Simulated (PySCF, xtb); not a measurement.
C5H8O, SMILES C=C1COCC1. Other conformers were not sampled.

Harmonic wavenumbers (cm⁻¹) from GFN2-xTB run with xtb at its own minimum, in rising order: 88, 224, 347, 408, 580, 656, 680, 842, 889, 894, 940, 967, 975, 1019, 1055, 1092, 1152, 1159, 1218, 1232, 1258, 1280, 1312, 1411, 1452, 1457, 1482, 1748, 2831, 2853, 2967, 2968, 2996, 3012, 3110, 3135.

Question: What does PBE-D3(BJ)/def2-SVP in PySCF give at its own minimum? (Estimate from the structure and the level; the computed values follow.)

Answer: 71, 247, 349, 414, 572, 642, 669, 803, 857, 863, 903, 932, 958, 972, 1042, 1091, 1158, 1163, 1209, 1222, 1241, 1279, 1330, 1377, 1386, 1418, 1443, 1701, 2882, 2889, 2973, 3003, 3043, 3053, 3072, 3166. Paired by order, the mean absolute difference is 25 cm⁻¹ and the zero-point energies are 73.9 and 73.5 kcal/mol.
